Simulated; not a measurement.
## Nudged elastic band run: BClH₄NO

Input file:

```yaml
crystal:
  periodic: [false, false, false]
  atoms:
    - { symbol: B, position_ang: [0.345446, -0.061887, -0.190164] }
    - { symbol: H, position_ang: [0.873799, -0.319052, 0.86548] }
    - { symbol: Cl, position_ang: [1.386477, 0.097409, -1.627298] }
    - { symbol: "N", position_ang: [-1.025939, 0.105333, -0.271582] }
    - { symbol: H, position_ang: [-1.609395, 0.010366, 0.557798] }
    - { symbol: H, position_ang: [-1.514402, 0.321374, -1.133621] }
    - { symbol: O, position_ang: [-1.640509, -0.420516, 2.636927] }
    - { symbol: H, position_ang: [-0.663976, -0.534129, 2.654561] }
magnetization:
  spin_polarized: true
  initial_magnetization: 1
basis:
  gaussian: { orbitals: def2-SVP }
hamiltonian:
  xc: b3lyp
neb:
  order_check: false
  images: 7
  f_tol: 0.03
  max_iterations: 60
  spring: 20.0
  final_atoms:
    - { symbol: B, position_ang: [0.43265253, -0.16626485, -0.64032389] }
    - { symbol: H, position_ang: [-0.21296338, 0.29536964, 2.55488359] }
    - { symbol: Cl, position_ang: [1.25967214, -0.14035578, -2.19909521] }
    - { symbol: "N", position_ang: [-0.89260142, 0.13354987, -0.41985044] }
    - { symbol: H, position_ang: [-1.27560635, 0.08977011, 0.52785359] }
    - { symbol: H, position_ang: [-1.54282875, 0.40680054, -1.15449631] }
    - { symbol: O, position_ang: [-0.99642856, -0.26609966, 2.45806291] }
    - { symbol: H, position_ang: [-0.62039522, -1.15387187, 2.36506677] }
  initial_path:
    images:
      - { positions_ang: [[0.345446, -0.061887, -0.190164], [0.873799, -0.319052, 0.86548], [1.386477, 0.097409, -1.627298], [-1.025939, 0.105333, -0.271582], [-1.609395, 0.010366, 0.557798], [-1.514402, 0.321374, -1.133621], [-1.640509, -0.420516, 2.636927], [-0.663976, -0.534129, 2.654561]] }
      - { positions_ang: [[0.25819236, -0.05738733, -0.14552928], [0.66417566, -0.26058296, 1.00592445], [1.43249742, 0.02213329, -1.46783867], [-1.10874222, 0.11242987, -0.3900767], [-1.73547821, -0.14278708, 0.25645804], [-1.51737449, 0.48881887, -1.18658472], [-1.21271416, -0.34607101, 2.66175565], [-0.62905537, -0.61765565, 2.75799223]] }
      - { positions_ang: [[0.17093873, -0.05288766, -0.10089457], [0.45455232, -0.20211393, 1.14636891], [1.47851784, -0.05314242, -1.30837934], [-1.19154543, 0.11952675, -0.50857141], [-1.86156141, -0.29594016, -0.04488193], [-1.52034698, 0.65626373, -1.23954843], [-0.78491933, -0.27162601, 2.6865843], [-0.59413473, -0.7011823, 2.86142346]] }
      - { positions_ang: [[0.08368509, -0.048388, -0.05625985], [0.24492898, -0.14364489, 1.28681336], [1.52453826, -0.12841813, -1.14892001], [-1.27434865, 0.12662362, -0.62706611], [-1.98764462, -0.44909324, -0.34622189], [-1.52331947, 0.8237086, -1.29251215], [-0.35712449, -0.19718102, 2.71141295], [-0.5592141, -0.78470895, 2.96485469]] }
      - { positions_ang: [[-0.00356854, -0.04388833, -0.01162514], [0.03530564, -0.08517585, 1.42725781], [1.57055868, -0.20369384, -0.98946067], [-1.35715187, 0.1337205, -0.74556081], [-2.11372783, -0.60224632, -0.64756185], [-1.52629196, 0.99115346, -1.34547586], [0.07067035, -0.12273603, 2.73624161], [-0.52429346, -0.8682356, 3.06828592]] }
      - { positions_ang: [[0.10548673, -0.07448246, -0.16879983], [-0.02676162, 0.00996052, 1.70916426], [1.49283704, -0.18785932, -1.29186931], [-1.24101426, 0.13367784, -0.66413322], [-1.90419746, -0.42924221, -0.35370799], [-1.53042616, 0.84506523, -1.29773097], [-0.19610438, -0.15857694, 2.66669693], [-0.5483189, -0.93964467, 2.89248113]] }
      - { positions_ang: [[0.21454199, -0.10507659, -0.32597451], [-0.08882887, 0.10509689, 1.9910707], [1.41511541, -0.17202481, -1.59427794], [-1.12487664, 0.13363519, -0.58270562], [-1.69466709, -0.2562381, -0.05985413], [-1.53456035, 0.698977, -1.24998609], [-0.4628791, -0.19441784, 2.59715226], [-0.57234434, -1.01105374, 2.71667634]] }
      - { positions_ang: [[0.32359726, -0.13567072, -0.4831492], [-0.15089613, 0.20023327, 2.27297715], [1.33739377, -0.15619029, -1.89668658], [-1.00873903, 0.13359253, -0.50127803], [-1.48513672, -0.083234, 0.23399973], [-1.53869455, 0.55288877, -1.2022412], [-0.72965383, -0.23025875, 2.52760758], [-0.59636978, -1.0824628, 2.54087155]] }
      - { positions_ang: [[0.43265253, -0.16626485, -0.64032389], [-0.21296338, 0.29536964, 2.55488359], [1.25967214, -0.14035578, -2.19909521], [-0.89260142, 0.13354987, -0.41985044], [-1.27560635, 0.08977011, 0.52785359], [-1.54282875, 0.40680054, -1.15449631], [-0.99642856, -0.26609966, 2.45806291], [-0.62039522, -1.15387187, 2.36506677]] }
```

Launched with:

```bash
$ dft run input.yaml --threads 2 --pin off --max-ram 3072MiB --backend cpu --events-out ev --progress --plain --runs-dir out
```

Output, in part (warnings, iteration lines, the closing report on the highest movable image, with atoms numbered from 0):

```
NEB end point (image 0): max|allowed force component| = 2.319e-2 eV/Å (the criterion of neb.relax_end_points is 1.000e-2)
NEB end point (image 8): max|allowed force component| = 1.006e-2 eV/Å (the criterion of neb.relax_end_points is 1.000e-2)
NEB iter   1: max|band force component| = 1.472e2 eV/Å  barrier→ = 22.7363 eV  barrier← = 23.2577 eV  Δτ_max = 0.2000 Å  (561 SCF iters)
NEB iter   2: max|band force component| = 3.728e1 eV/Å  barrier→ = 4.8466 eV  barrier← = 5.3680 eV  Δτ_max = 0.2000 Å  (358 SCF iters)
NEB iter   3: max|band force component| = 2.486e1 eV/Å  barrier→ = 2.5681 eV  barrier← = 3.0895 eV  Δτ_max = 0.2000 Å  (339 SCF iters)
NEB iter   4: max|band force component| = 9.773e0 eV/Å  barrier→ = 0.7567 eV  barrier← = 1.2781 eV  Δτ_max = 0.1986 Å  (380 SCF iters)
NEB iter   5: max|band force component| = 4.190e0 eV/Å  barrier→ = 0.3635 eV  barrier← = 0.8849 eV  Δτ_max = 0.1825 Å  (369 SCF iters)
NEB iter   6: max|band force component| = 1.727e0 eV/Å  barrier→ = 0.2352 eV  barrier← = 0.7566 eV  Δτ_max = 0.1965 Å  (327 SCF iters)
NEB iter   7: max|band force component| = 1.377e0 eV/Å  barrier→ = 0.1671 eV  barrier← = 0.6885 eV  Δτ_max = 0.2000 Å  (287 SCF iters)
NEB iter   8: max|band force component| = 1.078e0 eV/Å  barrier→ = 0.1357 eV  barrier← = 0.6571 eV  Δτ_max = 0.2000 Å  (293 SCF iters)
NEB iter   9: max|band force component| = 1.032e0 eV/Å  barrier→ = 0.1667 eV  barrier← = 0.6881 eV  Δτ_max = 0.1984 Å  (364 SCF iters)
NEB iter  10: max|band force component| = 7.617e-1 eV/Å  barrier→ = 0.1579 eV  barrier← = 0.6793 eV  Δτ_max = 0.1022 Å  (372 SCF iters)
NEB iter  11: max|band force component| = 4.340e-1 eV/Å  barrier→ = 0.0980 eV  barrier← = 0.6194 eV  CI = image 3  Δτ_max = 0.2000 Å  (321 SCF iters)
NEB iter  12: max|band force component| = 1.165e0 eV/Å  barrier→ = 0.1023 eV  barrier← = 0.6237 eV  CI = image 3  Δτ_max = 0.0995 Å  (324 SCF iters)
NEB iter  13: max|band force component| = 5.795e-1 eV/Å  barrier→ = 0.0961 eV  barrier← = 0.6175 eV  CI = image 3  Δτ_max = 0.1042 Å  (311 SCF iters)
NEB iter  14: max|band force component| = 2.975e-1 eV/Å  barrier→ = 0.0928 eV  barrier← = 0.6142 eV  CI = image 3  Δτ_max = 0.0706 Å  (318 SCF iters)
NEB iter  15: max|band force component| = 2.787e-1 eV/Å  barrier→ = 0.0923 eV  barrier← = 0.6137 eV  CI = image 3  Δτ_max = 0.0559 Å  (321 SCF iters)
NEB iter  16: max|band force component| = 8.950e-2 eV/Å  barrier→ = 0.0927 eV  barrier← = 0.6140 eV  CI = image 3  Δτ_max = 0.1908 Å  (315 SCF iters)
NEB iter  17: max|band force component| = 2.898e0 eV/Å  barrier→ = 0.0934 eV  barrier← = 0.6148 eV  CI = image 3  Δτ_max = 0.0831 Å  (325 SCF iters)
NEB iter  18: max|band force component| = 5.416e-1 eV/Å  barrier→ = 0.0944 eV  barrier← = 0.6158 eV  CI = image 3  Δτ_max = 0.1891 Å  (303 SCF iters)
NEB iter  19: max|band force component| = 3.857e-1 eV/Å  barrier→ = 0.0962 eV  barrier← = 0.6176 eV  CI = image 3  Δτ_max = 0.0737 Å  (288 SCF iters)
NEB iter  20: max|band force component| = 1.403e-1 eV/Å  barrier→ = 0.0971 eV  barrier← = 0.6185 eV  CI = image 3  Δτ_max = 0.0362 Å  (298 SCF iters)
NEB iter  21: max|band force component| = 6.731e-2 eV/Å  barrier→ = 0.0976 eV  barrier← = 0.6190 eV  CI = image 3  Δτ_max = 0.0139 Å  (290 SCF iters)
NEB iter  22: max|band force component| = 3.552e-2 eV/Å  barrier→ = 0.0977 eV  barrier← = 0.6191 eV  CI = image 3  Δτ_max = 0.0063 Å  (265 SCF iters)
NEB iter  23: max|band force component| = 1.932e-2 eV/Å  barrier→ = 0.0978 eV  barrier← = 0.6192 eV  CI = image 3  Δτ_max = 0.0000 Å  (534 SCF iters)
Total energy: -16794.34357300 eV, -617.1807426928 hartree
Atom 0 at     0.019295     0.072838     0.035628 Å, force    -0.008445     0.001278     0.018408 eV/Å
Atom 1 at     0.080905     0.168730     1.316564 Å, force     0.006103    -0.001875    -0.016355 eV/Å
Atom 2 at     1.509711    -0.131287    -0.894254 Å, force     0.006473     0.000107    -0.006589 eV/Å
Atom 3 at    -1.235354     0.138376    -0.537038 Å, force    -0.006574     0.000896    -0.002848 eV/Å
Atom 4 at    -2.062452     0.227661     0.043457 Å, force     0.002604    -0.000559     0.001540 eV/Å
Atom 5 at    -1.410145     0.099608    -1.535652 Å, force     0.004906    -0.000447    -0.000085 eV/Å
Atom 6 at    -0.597219    -0.253993     2.513327 Å, force    -0.005778     0.000474     0.007416 eV/Å
Atom 7 at    -0.153240    -1.123036     2.550068 Å, force     0.000711     0.000128    -0.001486 eV/Å
Dipole moment:    -0.324864    -0.176298    -0.356432 e Å
```

The run converged. Another band between the same ends (7 images) ends at a top of the same energy, where a vibrational analysis finds 1 clearly imaginary mode.

Final band (atoms are numbered from 1 in the order of the input):

| image | path coordinate (Å) | energy (kJ/mol) | B1–H2 (Å) | H2–O7 (Å) |
| --- | --- | --- | --- | --- |
| 0 | 0.00 | 0.0 | 1.21 | 3.08 |
| 1 | 0.77 | 4.1 | 1.21 | 2.68 |
| 2 | 1.54 | 6.2 | 1.22 | 1.93 |
| 3 | 2.31 | 9.4 | 1.29 | 1.44 |
| 4 | 2.84 | -32.2 | 1.88 | 1.00 |
| 5 | 3.36 | -41.4 | 2.20 | 0.98 |
| 6 | 3.89 | -46.9 | 2.43 | 0.97 |
| 7 | 4.42 | -49.6 | 2.81 | 0.97 |
| 8 | 4.94 | -50.3 | 3.29 | 0.97 |

The run took 9.3 min on 2 threads of Arm Neoverse V1, with other jobs on the host, peak memory 0.23 GiB.
